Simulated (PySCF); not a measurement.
PySCF input file for SiBr2F2, SMILES [Si](Br)(Br)(F)F, PBE/def2-TZVP. The structure is a stationary point at PBE0-D3(BJ)/def2-SVP.

```python
import numpy as np
from pyscf import gto, scf, dft, lo
from pyscf.data import radii
from pyscf.prop.polarizability import rks as pol

mol = gto.M(
    atom='''
    F     0.00000001   -1.28720520    1.61480054
    Si    0.00000000    0.00000000    0.66328553
    F    -0.00000000    1.28720520    1.61480054
    Br   -1.80888103   -0.00000000   -0.54789153
    Br    1.80888103    0.00000000   -0.54789153
    ''',
    basis='def2-TZVP',
    charge=0,
    spin=0,
    symmetry=True,
    max_memory=1600,
    verbose=4,
)
mf = dft.RKS(mol, xc='pbe').density_fit(auxbasis='def2-universal-jkfit')
mf.grids.level = 3
mf.conv_tol = 1e-10
mf.max_cycle = 100
mf.kernel()
mf.analyze()

# [left out here: the lines that compute and print the populations, bond orders and multipoles]
```

Log of the run:

```
PySCF version 2.14.0

[INPUT] verbose = 4
[INPUT] num. atoms = 5
[INPUT] num. electrons = 102
[INPUT] charge = 0
[INPUT] spin (= nelec alpha-beta = 2S) = 0
[INPUT] symmetry True subgroup None
[INPUT] Mole.unit = angstrom
[INPUT] Symbol           X                Y                Z      unit          X                Y                Z       unit  Magmom
[INPUT]  1 F      0.000000010000  -1.287205200000   1.614800540000 AA    0.000000018897  -2.432465294116   3.051530766400 Bohr   0.0
[INPUT]  2 Si     0.000000000000   0.000000000000   0.663285530000 AA    0.000000000000   0.000000000000   1.253427994087 Bohr   0.0
[INPUT]  3 F      0.000000000000   1.287205200000   1.614800540000 AA    0.000000000000   2.432465294116   3.051530766400 Bohr   0.0
[INPUT]  4 Br    -1.808881030000   0.000000000000  -0.547891530000 AA   -3.418289738621   0.000000000000  -1.035364937669 Bohr   0.0
[INPUT]  5 Br     1.808881030000   0.000000000000  -0.547891530000 AA    3.418289738621   0.000000000000  -1.035364937669 Bohr   0.0

nuclear repulsion = 732.492017565227
point group symmetry = C2v
symmetry origin: [1.66740542e-09 0.00000000e+00 7.41069045e-10]
symmetry axis x: [ 1.00000000e+00 -5.81512009e-10  9.38020308e-10]
symmetry axis y: [-5.81512009e-10 -1.00000000e+00 -1.90553192e-16]
symmetry axis z: [-9.38020308e-10 -2.03591731e-16  1.00000000e+00]
num. orbitals of irrep A1 = 69
num. orbitals of irrep A2 = 29
num. orbitals of irrep B1 = 51
num. orbitals of irrep B2 = 46
number of shells = 67
number of NR pGTOs = 361
number of NR cGTOs = 195
basis = def2-TZVP
ecp = {}


[settings echo left out]
init E= -5635.1183347136
HOMO (B1) = -0.297921546894813  LUMO (A1) = -0.0664990142983228  gap/eV = 6.29733
cycle= 1 E= -5636.60830708492  delta_E= -1.49  |g|= 0.939  |ddm|= 2.44
HOMO (B2) = -0.254153610465629  LUMO (A1) = -0.0836218320613966  gap/eV = 4.64041
cycle= 2 E= -5636.16964305345  delta_E= 0.439  |g|= 1.91  |ddm|= 1.28
HOMO (B1) = -0.275896038745458  LUMO (A1) = -0.0630792496041295  gap/eV = 5.79104
cycle= 3 E= -5636.71074258218  delta_E= -0.541  |g|= 0.233  |ddm|= 0.964
HOMO (B1) = -0.286044618831944  LUMO (A1) = -0.0645735943089036  gap/eV = 6.02653
cycle= 4 E= -5636.71796808863  delta_E= -0.00723  |g|= 0.0337  |ddm|= 0.142
HOMO (B1) = -0.286608843693301  LUMO (A1) = -0.0681625434210034  gap/eV = 5.94423
cycle= 5 E= -5636.71796676761  delta_E= 1.32e-06  |g|= 0.0302  |ddm|= 0.0508
HOMO (B1) = -0.286762915177025  LUMO (A1) = -0.0665929305483957  gap/eV = 5.99113
cycle= 6 E= -5636.71821369232  delta_E= -0.000247  |g|= 0.00523  |ddm|= 0.0276
HOMO (B1) = -0.286305046257905  LUMO (A1) = -0.0663822292285161  gap/eV = 5.98440
cycle= 7 E= -5636.71821990395  delta_E= -6.21e-06  |g|= 0.00118  |ddm|= 0.00447
HOMO (B1) = -0.286332163895207  LUMO (A1) = -0.0664028913556294  gap/eV = 5.98458
cycle= 8 E= -5636.7182201827  delta_E= -2.79e-07  |g|= 0.00017  |ddm|= 0.000839
HOMO (B1) = -0.286342993048155  LUMO (A1) = -0.0664154749029962  gap/eV = 5.98453
cycle= 9 E= -5636.71822018924  delta_E= -6.53e-09  |g|= 2.93e-05  |ddm|= 0.000139
HOMO (B1) = -0.286339285116165  LUMO (A1) = -0.066412605429754  gap/eV = 5.98451
cycle= 10 E= -5636.71822018934  delta_E= -1.07e-10  |g|= 1.71e-05  |ddm|= 3.51e-05
HOMO (B1) = -0.286340684705815  LUMO (A1) = -0.0664134599931216  gap/eV = 5.98452
cycle= 11 E= -5636.71822018941  delta_E= -6.46e-11  |g|= 1.04e-06  |ddm|= 1.38e-05
HOMO (B1) = -0.286340529322889  LUMO (A1) = -0.0664132354890228  gap/eV = 5.98453
Extra cycle  E= -5636.7182201894  delta_E= 8.19e-12  |g|= 1.37e-06  |ddm|= 1.78e-06
converged SCF energy = -5636.7182201894
**** SCF Summaries ****
Total Energy =                       -5636.718220189400199
Nuclear Repulsion Energy =             732.492017565227229
One-electron Energy =                -9304.792849172710703
Two-electron Energy =                 2935.582611418084070
Two-electron Coulomb Energy =         3159.071760071861718
DFT Exchange-Correlation Energy =     -223.489148653777505
HOMO-LUMO gap [eV] =                     5.984526488847290
Wave-function symmetry = A1
occupancy for each irrep:     A1   A2   B1   B2
                              20    6   15   10
**** MO energy ****
MO #1 (A1 #1), energy= -481.039952056931 occ= 2
MO #2 (B1 #1), energy= -481.039951269668 occ= 2
MO #3 (A1 #2), energy= -65.5380852321743 occ= 2
MO #4 (A1 #3), energy= -61.8453683566636 occ= 2
MO #5 (B1 #2), energy= -61.8453652286934 occ= 2
MO #6 (B1 #3), energy= -55.7587321312166 occ= 2
MO #7 (A1 #4), energy= -55.7587285954668 occ= 2
MO #8 (A2 #1), energy= -55.7560672308509 occ= 2
MO #9 (B2 #1), energy= -55.7560664486887 occ= 2
MO #10 (A1 #5), energy= -55.7560482381087 occ= 2
MO #11 (B1 #4), energy= -55.7560462608798 occ= 2
MO #12 (B2 #2), energy= -24.2827847473683 occ= 2
MO #13 (A1 #6), energy= -24.2827805929996 occ= 2
MO #14 (A1 #7), energy= -8.44089383678131 occ= 2
MO #15 (B1 #5), energy= -8.44088859634796 occ= 2
MO #16 (A1 #8), energy= -6.31593274253879 occ= 2
MO #17 (B1 #6), energy= -6.31593261910158 occ= 2
[...]
MO #194 (A1 #69), energy= 56.3743180528588 occ= 0
MO #195 (B2 #46), energy= 56.4519195621901 occ= 0
 ** Mulliken pop on meta-lowdin orthogonal AOs  **
 ** Mulliken pop  **
pop of  0 F 1s            1.99995
pop of  0 F 2s            1.84789
pop of  0 F 3s            0.00302
pop of  0 F 4s            0.00050
pop of  0 F 5s            0.00008
pop of  0 F 2px           1.91086
pop of  0 F 2py           1.82017
pop of  0 F 2pz           1.85468
pop of  0 F 3px           0.00245
pop of  0 F 3py           0.00077
pop of  0 F 3pz           0.00143
pop of  0 F 4px           0.00016
pop of  0 F 4py           0.00099
pop of  0 F 4pz           0.00056
pop of  0 F 3dxy          0.00142
pop of  0 F 3dyz          0.00370
pop of  0 F 3dz^2         0.00154
pop of  0 F 3dxz          0.00084
pop of  0 F 3dx2-y2       0.00213
pop of  0 F 4dxy          0.00024
pop of  0 F 4dyz          0.00071
pop of  0 F 4dz^2         0.00027
pop of  0 F 4dxz          0.00016
pop of  0 F 4dx2-y2       0.00040
pop of  0 F 4f-3          0.00004
pop of  0 F 4f-2          0.00004
pop of  0 F 4f-1          0.00008
pop of  0 F 4f+0          0.00004
pop of  0 F 4f+1          0.00001
pop of  0 F 4f+2          0.00011
pop of  0 F 4f+3          0.00003
pop of  1 Si 1s           1.99998
pop of  1 Si 2s           1.99960
pop of  1 Si 3s           0.84612
pop of  1 Si 4s           0.01377
pop of  1 Si 5s           0.00062
pop of  1 Si 2px          1.99981
pop of  1 Si 2py          1.99982
pop of  1 Si 2pz          1.99982
pop of  1 Si 3px          0.63197
pop of  1 Si 3py          0.49327
pop of  1 Si 3pz          0.55895
pop of  1 Si 4px          0.01905
pop of  1 Si 4py          0.01390
pop of  1 Si 4pz          0.01597
pop of  1 Si 5px          0.00033
pop of  1 Si 5py          0.00323
pop of  1 Si 5pz          0.00200
pop of  1 Si 6px          0.00004
pop of  1 Si 6py          0.00029
pop of  1 Si 6pz          0.00015
pop of  1 Si 3dxy         0.01957
pop of  1 Si 3dyz         0.01264
pop of  1 Si 3dz^2        0.02043
pop of  1 Si 3dxz         0.01846
pop of  1 Si 3dx2-y2      0.01643
pop of  1 Si 4dxy         0.00271
pop of  1 Si 4dyz         0.00591
pop of  1 Si 4dz^2        0.00283
pop of  1 Si 4dxz         0.00479
pop of  1 Si 4dx2-y2      0.00525
pop of  1 Si 4f-3         0.00083
pop of  1 Si 4f-2         0.00196
pop of  1 Si 4f-1         0.00160
pop of  1 Si 4f+0         0.00007
pop of  1 Si 4f+1         0.00100
pop of  1 Si 4f+2         0.00309
pop of  1 Si 4f+3         0.00093
pop of  2 F 1s            1.99995
pop of  2 F 2s            1.84789
pop of  2 F 3s            0.00302
pop of  2 F 4s            0.00050
pop of  2 F 5s            0.00008
pop of  2 F 2px           1.91086
pop of  2 F 2py           1.82017
pop of  2 F 2pz           1.85468
pop of  2 F 3px           0.00245
pop of  2 F 3py           0.00077
pop of  2 F 3pz           0.00143
pop of  2 F 4px           0.00016
pop of  2 F 4py           0.00099
pop of  2 F 4pz           0.00056
pop of  2 F 3dxy          0.00142
pop of  2 F 3dyz          0.00370
pop of  2 F 3dz^2         0.00154
pop of  2 F 3dxz          0.00084
pop of  2 F 3dx2-y2       0.00213
pop of  2 F 4dxy          0.00024
pop of  2 F 4dyz          0.00071
pop of  2 F 4dz^2         0.00027
pop of  2 F 4dxz          0.00016
pop of  2 F 4dx2-y2       0.00040
pop of  2 F 4f-3          0.00004
pop of  2 F 4f-2          0.00004
pop of  2 F 4f-1          0.00008
pop of  2 F 4f+0          0.00004
pop of  2 F 4f+1          0.00001
pop of  2 F 4f+2          0.00011
pop of  2 F 4f+3          0.00003
pop of  3 Br 1s           1.99997
pop of  3 Br 2s           1.99923
pop of  3 Br 3s           1.99845
pop of  3 Br 4s           1.90547
pop of  3 Br 5s           0.00213
pop of  3 Br 6s           0.00188
pop of  3 Br 2px          1.99998
pop of  3 Br 2py          1.99998
pop of  3 Br 2pz          1.99998
pop of  3 Br 3px          1.99967
pop of  3 Br 3py          1.99974
pop of  3 Br 3pz          1.99971
pop of  3 Br 4px          1.57618
pop of  3 Br 4py          1.90244
pop of  3 Br 4pz          1.76718
pop of  3 Br 5px          0.00307
pop of  3 Br 5py          0.00098
pop of  3 Br 5pz          0.00221
pop of  3 Br 6px          0.00071
pop of  3 Br 6py          0.00030
pop of  3 Br 6pz          0.00057
pop of  3 Br 3dxy         1.99987
pop of  3 Br 3dyz         1.99988
pop of  3 Br 3dz^2        1.99987
pop of  3 Br 3dxz         1.99985
pop of  3 Br 3dx2-y2      1.99987
pop of  3 Br 4dxy         0.00306
pop of  3 Br 4dyz         0.00157
pop of  3 Br 4dz^2        0.00273
pop of  3 Br 4dxz         0.00854
pop of  3 Br 4dx2-y2      0.00552
pop of  3 Br 5dxy         0.00043
pop of  3 Br 5dyz         0.00035
pop of  3 Br 5dz^2        0.00050
pop of  3 Br 5dxz         0.00041
pop of  3 Br 5dx2-y2      0.00045
pop of  3 Br 6dxy         0.00002
pop of  3 Br 6dyz         0.00002
pop of  3 Br 6dz^2        0.00002
pop of  3 Br 6dxz         0.00009
pop of  3 Br 6dx2-y2      0.00005
pop of  3 Br 4f-3         0.00031
pop of  3 Br 4f-2         0.00038
pop of  3 Br 4f-1         0.00004
pop of  3 Br 4f+0         0.00034
pop of  3 Br 4f+1         0.00066
pop of  3 Br 4f+2         0.00098
pop of  3 Br 4f+3         0.00048
pop of  4 Br 1s           1.99997
pop of  4 Br 2s           1.99923
pop of  4 Br 3s           1.99845
pop of  4 Br 4s           1.90547
pop of  4 Br 5s           0.00213
pop of  4 Br 6s           0.00188
pop of  4 Br 2px          1.99998
pop of  4 Br 2py          1.99998
pop of  4 Br 2pz          1.99998
pop of  4 Br 3px          1.99967
pop of  4 Br 3py          1.99974
pop of  4 Br 3pz          1.99971
pop of  4 Br 4px          1.57618
pop of  4 Br 4py          1.90244
pop of  4 Br 4pz          1.76718
pop of  4 Br 5px          0.00307
pop of  4 Br 5py          0.00098
pop of  4 Br 5pz          0.00221
pop of  4 Br 6px          0.00071
pop of  4 Br 6py          0.00030
pop of  4 Br 6pz          0.00057
pop of  4 Br 3dxy         1.99987
pop of  4 Br 3dyz         1.99988
pop of  4 Br 3dz^2        1.99987
pop of  4 Br 3dxz         1.99985
pop of  4 Br 3dx2-y2      1.99987
pop of  4 Br 4dxy         0.00306
pop of  4 Br 4dyz         0.00157
pop of  4 Br 4dz^2        0.00273
pop of  4 Br 4dxz         0.00854
pop of  4 Br 4dx2-y2      0.00552
pop of  4 Br 5dxy         0.00043
pop of  4 Br 5dyz         0.00035
pop of  4 Br 5dz^2        0.00050
pop of  4 Br 5dxz         0.00041
pop of  4 Br 5dx2-y2      0.00045
pop of  4 Br 6dxy         0.00002
pop of  4 Br 6dyz         0.00002
pop of  4 Br 6dz^2        0.00002
pop of  4 Br 6dxz         0.00009
pop of  4 Br 6dx2-y2      0.00005
pop of  4 Br 4f-3         0.00031
pop of  4 Br 4f-2         0.00038
pop of  4 Br 4f-1         0.00004
pop of  4 Br 4f+0         0.00034
pop of  4 Br 4f+1         0.00066
pop of  4 Br 4f+2         0.00098
pop of  4 Br 4f+3         0.00048
 [note: PySCF takes these on meta-Lowdin orbitals]
 ** Mulliken atomic charges  **
charge of    0F =     -0.45526
charge of    1Si =      1.28284
charge of    2F =     -0.45526
charge of    3Br =     -0.18616
charge of    4Br =     -0.18616
Dipole moment(X, Y, Z, Debye): -0.00000,  0.00000, -0.96945
Mulliken charges [-0.2333  0.6878 -0.2333 -0.1106 -0.1106] spin [0. 0. 0. 0. 0.]
lowdin charges [ 0.0586 -0.693   0.0586  0.2879  0.2879] spin [0. 0. 0. 0. 0.]
meta_lowdin charges [-0.4553  1.2828 -0.4553 -0.1862 -0.1862] spin [0. 0. 0. 0. 0.]
IAO charges [-0.4937  1.3683 -0.4937 -0.1905 -0.1905] spin [0. 0. 0. 0. 0.]
bond order F1-Si2: Mayer 1.198, Wiberg (Lowdin) 1.766
bond order Si2-F3: Mayer 1.198, Wiberg (Lowdin) 1.766
bond order Si2-Br4: Mayer 1.261, Wiberg (Lowdin) 1.868
bond order Si2-Br5: Mayer 1.261, Wiberg (Lowdin) 1.868
bond order Br4-Br5: Mayer 0.046, Wiberg (Lowdin) 0.105
dipole / D [-0.      0.     -0.9695] traceless quadrupole (Buckingham) / D A [[ 4.3181  0.     -0.    ]
 [ 0.     -2.7894 -0.    ]
 [-0.     -0.     -1.5287]]
ESP charges [-0.0478 -0.0151 -0.0478  0.0553  0.0553]
Isotropic polarizability 60.6133865256
Polarizability anisotropy 26.4101193126
```

The run converged.

Cost: very roughly 60 core-seconds.
